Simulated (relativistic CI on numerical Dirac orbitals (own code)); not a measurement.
Line list: Electric-dipole lines, Rf LXXIII

Method of calculation: Dirac-Coulomb-Breit CI, KLI orbitals optimised for each configuration, model QED, unscaled Slater integrals (own radial code, finite nucleus).

CI space (outside the closed core [Ar] 3d10): 4s2 4p2, 4s2 4p 4d, 4s 4p3, 4s2 4d2, 4s2 4p 4f, 4p4, 4s 4p2 4d, 4s2 4f2, 4s 4p2 4f, 4p2 4d2, 4s2 4d 4f, 4s 4p 4d2, 4p3 4d, 4p2 4f2, 4s 4p 4d 4f, 4p3 4f. Levels of other configurations are missing.

| λ vac (nm) | Lower | Upper | A (s⁻¹) | gf | Branching (%) |
| --- | --- | --- | --- | --- | --- |
| 1.3497 | 4s2 4p 4d 3F°_2 [6] | 4s2 4d2 3F_2 [57] | 1.72e+13 | 2.35e+00 | 43.7 |
| 1.3614 | 4s 4p2 4d 3D_1 [10] | 4s 4p 4d2 3D°_1 [92] | 2.76e+13 | 2.30e+00 | 98.5 |
| 1.3641 | 4s 4p2 4d 3D_2 [11] | 4s 4p 4d2 3D°_2 [93] | 3.05e+13 | 4.25e+00 | 88.3 |
| 1.3657 | 4s2 4p2 3P_0 [1] | 4s2 4p 4d 3D°_1 [7] | 2.79e+13 | 2.34e+00 | 99.9 |
| 1.3688 | 4s2 4p2 3P_1 [2] | 4s2 4p 4d 3P°_1 [31] | 1.86e+13 | 1.57e+00 | 87.7 |
| 1.3711 | 4s 4p3 1P°_1 [5] | 4s 4p2 4d 3F_2 [52] | 1.52e+13 | 2.14e+00 | 45.3 |
| 1.3729 | 4s 4p3 3P°_2 [4] | 4s 4p2 4d 3G_3 [50] | 7.55e+12 | 1.49e+00 | 43.9 |
| 1.3734 | 4s2 4p2 3P_1 [2] | 4s2 4p 4d 3D°_2 [28] | 9.92e+12 | 1.40e+00 | 39.3 |
| 1.3744 | 4s2 4p 4f 3D_3 [18] | 4s2 4d 4f 3F°_3 [168] | 1.60e+13 | 3.18e+00 | 72.0 |
| 1.3744 | 4s2 4p 4f 3G_4 [19] | 4s2 4d 4f 3H°_5 [169] | 1.87e+13 | 5.82e+00 | 97.2 |
| 1.3749 | 4s 4p3 1P°_1 [5] | 4s 4p2 4d 3D_1 [51] | 2.64e+13 | 2.25e+00 | 77.1 |
| 1.3751 | 4s 4p3 3P°_2 [4] | 4s 4p2 4d 3D_2 [48] | 2.11e+13 | 2.99e+00 | 93.2 |
| 1.3811 | 4s2 4p2 1D_2 [3] | 4s2 4p 4d 3F°_3 [29] | 1.60e+13 | 3.21e+00 | 99.9 |
| 1.3814 | 4s 4p3 3P°_2 [4] | 4s 4p2 4d 3D_3 [46] | 1.12e+13 | 2.23e+00 | 65.0 |
| 1.3835 | 4s2 4p2 1D_2 [3] | 4s2 4p 4d 3D°_2 [28] | 1.53e+13 | 2.20e+00 | 60.7 |
| 1.3854 | 4s2 4p 4f 3G_3 [16] | 4s2 4d 4f 3H°_4 [153] | 2.07e+13 | 5.37e+00 | 98.8 |
| 1.3949 | 4s2 4p 4d 3F°_3 [9] | 4s2 4d2 1G_4 [77] | 1.30e+13 | 3.41e+00 | 98.9 |
| 1.4009 | 4s2 4p 4d 3D°_1 [7] | 4s2 4d2 3F_2 [57] | 2.19e+13 | 3.22e+00 | 55.6 |
| 1.4998 | 4s2 4p 4d 3F°_3 [9] | 4s 4p2 4d 1F_3 [70] | 8.83e+12 | 2.08e+00 | 76.2 |
| 1.5012 | 4s2 4p 4d 3F°_2 [6] | 4s 4p2 4d 3G_3 [50] | 9.52e+12 | 2.25e+00 | 55.3 |
| 1.5037 | 4s2 4p2 1D_2 [3] | 4s 4p3 3S°_1 [25] | 1.28e+13 | 1.30e+00 | 68.1 |
| 1.5093 | 4s 4p2 4d 3D_2 [11] | 4p3 4d 3F°_3 [75] | 9.33e+12 | 2.23e+00 | 95.2 |
| 1.5103 | 4s2 4p2 1D_2 [3] | 4s 4p3 1D°_2 [24] | 1.38e+13 | 2.36e+00 | 98.7 |
| 1.5125 | 4s2 4p 4f 3D_3 [18] | 4s 4p2 4f 3F°_4 [149] | 1.08e+13 | 3.33e+00 | 72.3 |
| 1.5177 | 4s2 4p 4d 3D°_1 [7] | 4s 4p2 4d 3F_2 [52] | 1.47e+13 | 2.54e+00 | 43.7 |
| 1.5177 | 4s2 4p 4f 3G_4 [19] | 4s 4p2 4f 3G°_5 [147] | 8.86e+12 | 3.37e+00 | 92.7 |
| 1.5298 | 4s2 4p 4d 3F°_3 [9] | 4s 4p2 4d 3F_4 [65] | 6.85e+12 | 2.16e+00 | 81.1 |
| 1.5318 | 4s2 4p 4d 3P°_2 [8] | 4s 4p2 4d 3D_3 [64] | 1.23e+13 | 3.02e+00 | 90.1 |
| 3.0406 | 4s2 4p2 3P_2 [14] | 4s2 4p 4d 3D°_3 [38] | 3.00e+12 | 2.91e+00 | 99.0 |
| 3.1494 | 4s2 4p2 1D_2 [3] | 4s2 4p 4d 3F°_3 [9] | 1.38e+12 | 1.44e+00 | 100.0 |

Terms are leading LS components. Brackets give the number of a level in order of energy, since labels repeat. The list gives strong lines, with weight on those to low levels, without lines whose two gauges differ by over a factor of 2.5, among the lowest 200 of 878 levels, so that lines to higher ones, which can be the strongest, are missing. Levels whose partners in the same complex of configurations lie outside the list can be far off, and so can their lines. Rates are taken at the computed energies, electric ones in the length gauge.

At this charge energies of transitions that change n are usually good to better than 1 %, and those within a shell (Δn = 0) to a few per cent.

(1) From the table, what is the radiative lifetime of 4s2 4d2 3F_2?

## Answers

(1) The listed rates from this level add up to about 3.91e+13 s⁻¹, 99 % of its decay; with all channels τ = 2.54e-14 s.

LS names give the leading component of a level, which can be under half, so a name can repeat, a term be missing and a line seem to break the LS rules.

Timing: the calculation behind this needed 0.9 s (wall time) on one thread (processor not recorded).
